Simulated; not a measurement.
All-electron atom: Zr XVIII in [Ne] 3s1.75 3p6 3d5 4p0.25 (fractional occupations, a model configuration).

All-electron calculation, Dirac Kohn-Sham, BLYP, spin-unpolarised, spherical densities, finite nucleus; open shells fill j = l - 1/2 first; Fermi nuclear charge, rms radius 4.2694 fm. Program: a radial shooting solver on a logarithmic mesh with Libxc functionals.

Energy parts (hartree):
| part | energy |
|---|---|
| total | -3450.95306 |
| kinetic | 3571.88939 |
| electron-nucleus | -7867.89292 |
| Hartree | 941.53516 |
| exchange-correlation | -96.48469 |

Orbitals (lengths in bohr, moments of r in powers of bohr):
orbital,occ.,eigenvalue (hartree),<r>
1s1/2,2,-675.2974,0.03706
2s1/2,2,-110.9138,0.1618
2p1/2,2,-103.3384,0.1382
2p3/2,4,-100.1651,0.1425
3s1/2,1.75,-32.50751,0.4319
3p1/2,2,-29.72294,0.4219
3p3/2,4,-29.12603,0.4302
3d3/2,4,-24.42901,0.3943
3d5/2,1,-24.30863,0.3968
4s1/2,0,-14.68215,0.9032
4p1/2,0.25,-13.63837,0.9190
4p3/2,0,-13.46580,0.9312
4d3/2,0,-11.78834,0.9479
4d5/2,0,-11.75392,0.9512
4f5/2,0,-10.10139,0.9234
4f7/2,0,-10.09467,0.9245
5p1/2,0,-7.98828,1.580
5p3/2,0,-7.91131,1.595

The highest occupied level is 4p1/2 at -371.12 eV. The configuration is held as typed, so some empty levels lie below it. Summed over all electrons, <r^2> = 3.006 bohr^2, which gives a Langevin (diamagnetic) susceptibility term of -2.38 x 10^-6 cm^3/mol. The density falls to 0.001 e/bohr^3 at r = 1.59 bohr.

Run on one thread of a shared host, so times are rough (Arm Neoverse N1): 0.14 s of CPU time, 0.14 s wall, 15 iterations on 2189 mesh points.
